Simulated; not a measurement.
Gas-phase electronic energies from the program, PBE0-D4/def2-TZVP geometries. CCSD(T)/CBS is the MP2 limit (def2-TZVPP, def2-QZVPP) plus CCSD(T) − MP2 in def2-TZVPP, frozen cores. This one scheme is used for every species. DFT in def2-TZVPP. B3LYP here is the variant with VWN-RPA as its local correlation; programs differ in this. Elements past krypton have def2 core potentials. For Y outer-core shells are correlated without core-valence functions, which leaves a few kJ/mol of doubt a bond. Each species was taken in one conformer, which may not be the lowest.

`[CH3][Y]([CH3])[NH2]` + CH₄ → `[CH3][Y]([CH3])[CH3]` + NH₃  (formal exchange of groups at a Y–N bond)

```json
{"level": "r2SCAN-D4", "ΔE (kcal/mol)": "30.5", "difference from CCSD(T)/CBS": "-0.4"}
{"level": "B97M-V", "ΔE (kcal/mol)": "30.3", "difference from CCSD(T)/CBS": "-0.6"}
{"level": "B3LYP-D4", "ΔE (kcal/mol)": "31.1", "difference from CCSD(T)/CBS": "0.2"}
{"level": "r2SCANh-D4", "ΔE (kcal/mol)": "30.5", "difference from CCSD(T)/CBS": "-0.4"}
{"level": "r2SCAN0-D4", "ΔE (kcal/mol)": "30.5", "difference from CCSD(T)/CBS": "-0.4"}
{"level": "BHLYP-D4", "ΔE (kcal/mol)": "31.9", "difference from CCSD(T)/CBS": "1.0"}
{"level": "ωB97M-V", "ΔE (kcal/mol)": "31.0", "difference from CCSD(T)/CBS": "0.1"}
{"level": "B2PLYP", "ΔE (kcal/mol)": "32.0", "difference from CCSD(T)/CBS": "1.1"}
{"level": "PBE", "ΔE (kcal/mol)": "29.6", "difference from CCSD(T)/CBS": "-1.3"}
{"level": "LC-ωPBE", "ΔE (kcal/mol)": "31.5", "difference from CCSD(T)/CBS": "0.6"}
{"level": "HF/def2-SVP", "ΔE (kcal/mol)": "35.6", "difference from CCSD(T)/CBS": "4.7"}
{"level": "MP2/def2-SVP", "ΔE (kcal/mol)": "36.3", "difference from CCSD(T)/CBS": "5.4"}
{"level": "HF/def2-TZVPP", "ΔE (kcal/mol)": "33.4", "difference from CCSD(T)/CBS": "2.5"}
{"level": "MP2/def2-TZVPP", "ΔE (kcal/mol)": "32.0", "difference from CCSD(T)/CBS": "1.1"}
{"level": "HF/def2-QZVPP", "ΔE (kcal/mol)": "33.5", "difference from CCSD(T)/CBS": "2.6"}
{"level": "MP2/CBS(def2)", "ΔE (kcal/mol)": "31.6", "difference from CCSD(T)/CBS": "0.7"}
{"level": "CCSD(T)/CBS", "ΔE (kcal/mol)": "30.9", "difference from CCSD(T)/CBS": "0"}
```

Largest T1 diagnostic among the species: 0.012.

At CCSD(T), def2-SVP lies +4.8 kcal/mol from the extrapolated value and def2-TZVPP +0.4 kcal/mol. Leaving LDA and LC-ωPBE aside and taking each functional with its dispersion term where it has one, the values, not all of them listed here, spread over 2.6 kcal/mol, from PBE-D4 to CAM-B3LYP-D4.

CCSD(T)/CBS has its own doubt, a few kJ/mol and more with outer-core shells, so smaller differences from it don't rank the levels.

Wall-clock times of runs on species here (4 to 13 atoms): CAM-B3LYP-D4/def2-TZVPP single point (4 runs), 0.35 to 3.6 s each on 2 to 4 threads; LC-wPBE/def2-TZVPP single point (3 runs), 0.75 to 3.1 s each on 2 to 4 threads; CCSD(T)/def2-SVP single point (4 runs), 0.2 to 9.5 s each on 2 to 4 threads; B97M-V/def2-TZVPP single point (4 runs), 1 to 11 s each on 2 to 4 threads; MP2/def2-QZVPP single point (2 runs), 13 to 20 s each on 4 threads; PBE0-D4/def2-TZVP vibrational analysis (4 runs), 1.7 s to 2.2 min each on 2 to 4 threads. They ran on various AMD EPYC, Arm Neoverse and Intel Xeon processors (where recorded). Some hosts were shared, and the program was a development build.
